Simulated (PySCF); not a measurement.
**MoO2(OMe)2: computed shieldings and shifts**

MoO2(OMe)2, C2H6MoO4, point group C1.

Cartesian coordinates in Å; atom numbers follow the order of the lines, from 1:
```xyz
13

Mo    0.4910   -0.0105    0.4052
O     0.5497    0.0549    2.0821
O     2.0804   -0.0831   -0.1278
O    -0.3364    1.5023   -0.2629
C    -0.2623    2.8976   -0.2138
H    -0.3312    3.2595    0.8257
H    -1.1014    3.3183   -0.7897
H     0.6826    3.2548   -0.6566
O    -0.4329   -1.5090   -0.1541
C    -0.3398   -2.9002   -0.2489
H     0.6052   -3.2009   -0.7320
H    -1.1802   -3.2724   -0.8554
H    -0.3942   -3.3634    0.7503
```

GIAO calculations in PySCF on the PBE0-D3(BJ)/def2-SVP structure: isolated species, scalar relativity only through the core potential, equivalent atoms averaged; basis pcSseg-1 (def2-TZVP on Mo).

(1) Give the isotropic shieldings (ppm) with KT2, PBE0.

(2) And the chemical shifts, against references computed in the same way?

(3) Which part of the shielding of O2/O3 depends on the functional?

Results:

(1) 
```json
{"atoms": "O2/O3", "environment": "oxygen bonded to Mo", "KT2": "-532.4", "PBE0": "-620.1"}
{"atoms": "O4/O9", "environment": "oxygen bonded to C, Mo", "KT2": "72.4", "PBE0": "89.9"}
{"atoms": "C5/C10", "environment": "carbon bonded to O, 3 H", "KT2": "112.5", "PBE0": "116.0"}
{"atoms": "H6/H7/H8/H11/H12/H13", "environment": "hydrogen on a carbon bonded to O", "KT2": "26.66", "PBE0": "26.91"}
{"atoms": "HOMO–LUMO gap (eV)", "environment": "–", "KT2": "4.42", "PBE0": "6.77"}
```

(2) 
```
               atoms  nucleus, reference    KT2   PBE0
               O2/O3            17O, H2O  863.1  954.7
               O4/O9            17O, H2O  258.2  244.7
              C5/C10            13C, TMS   70.7   68.4
H6/H7/H8/H11/H12/H13             1H, TMS   4.52   4.36
```

(3) Diamagnetic: KT2 404, PBE0 403 ppm; paramagnetic: KT2 -936, PBE0 -1023 ppm. The diamagnetic part, set mainly by inner electrons, hardly moves; the paramagnetic part goes with low-lying magnetically allowed excitations and carries the spread.

Mo is described by an effective core potential, so it has no shielding of its own here; spin–orbit effects on the atoms bonded to it, which can be large, are absent, and the values of these neighbours are rough. Unscaled 17O shifts of doubly bonded oxygen tend to come out too high, by tens of ppm or more. Experimental scales use liquid or dissolved standards, which lie at an offset from isolated H2O (liquid H2O: subtract about 36 ppm).

Wall time of the runs with 13 atoms in the input: PBE0/pcSseg-1 Mo:def2-TZVP NMR shielding, 28 s; KT2/pcSseg-1 Mo:def2-TZVP NMR shielding, 30 s. They ran on one thread of Arm Neoverse V2. This isn't a like-for-like benchmark. The hosts were shared with other jobs, which can slow a run.
